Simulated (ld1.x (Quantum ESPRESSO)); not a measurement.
# Pseudopotential generation for einsteinium (Es): PAW, revPBE, scalar-relativistic.

Es (Z = 99), PAW, made with ld1.x (Quantum ESPRESSO) 7.5 (revPBE, scalar-relativistic). Core [Xe] 4f14 5d10, reference 5f10 6s2 6p6 6d0 7s0 7p0 (charge +3). Waves: 6s (bound): rcut 1.80, rcutus 2.10 bohr; 7s (bound, empty): rcut 1.80, rcutus 2.10 bohr; 6p (bound): rcut 2.10, rcutus 2.30 bohr; 7p (bound, empty): rcut 2.10, rcutus 2.30 bohr; 6d (bound, empty): rcut 2.65, rcutus 3.55 bohr; 6d channel at -0.05 Ry: rcut 2.65, rcutus 3.55 bohr; 5f (bound): rcut 1.25, rcutus 1.50 bohr; 5f channel at -0.55 Ry: rcut 1.25, rcutus 1.50 bohr. Local part: all-electron potential smoothed inside 1.20 bohr (lloc = -1). Core correction: Bessel-smoothed model core, default radius (core density twice the valence density). Augmentation charge: PSQ, radius 1.00 bohr.

Problem. Does the generator finish with these settings?

Solution. Yes, a potential is produced and its reference levels are reproduced.

Problem. Is the overlap operator S = 1 + Σ q|β⟩⟨β| positive definite (Bessel basis up to 400 Ry)?

Solution. No: its lowest eigenvalue is -0.100, in the p channel, so the generalised eigenproblem breaks down once the basis is large enough.

Its largest configuration-test error is -274 meV (5f11 6s2 6p6 6d0 7s0 7p2). Test run stopped at test 6 of 7 (negative rho).

The ghost test of this file was not conclusive. Its overlap operator is not positive definite in a basis up to 400 Ry (lowest eigenvalue s -0.0050, p -0.10), so the file is unfit for use: the generalised eigenproblem breaks down once the basis is large enough, and its test numbers describe a broken file.

The calculation behind this needed 4.6 s of wall time on one thread (processor not recorded).
